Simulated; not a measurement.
Values are calculated unless marked as measured or tabulated.
O2+, 6 electrons, occupied as [He] 2s1 2p3 (not the ground configuration). Code: a radial shooting solver on a logarithmic mesh with Libxc functionals. Model: non-relativistic Kohn-Sham, LDA (Slater exchange, Perdew-Wang correlation), spin-polarised, spherical densities, point nucleus; open shells are filled with parallel spins first.

Unscreened Slater integrals over Kohn-Sham orbitals (cm^-1). They are taken over the spin-up orbitals.

integral     value
F0(2p,2p)   203540
F2(2p,2p)    94290
F0(2p,2s)   197600
G1(2p,2s)   119930
F0(2p,1s)   285440
G1(2p,1s)    35499
F0(2s,2s)   193930
F0(2s,1s)   273460
G0(2s,1s)    21991
F0(1s,1s)  1029300

Derived for the open shells (J is the average intra-shell exchange parameter used in DFT+U). 2p: J = F2/5 = 18860 cm^-1.

Run time: the calculation behind this took 0.09 s of wall time on one thread of Intel Xeon Platinum 8259CL. The host was shared, so the time is rough.
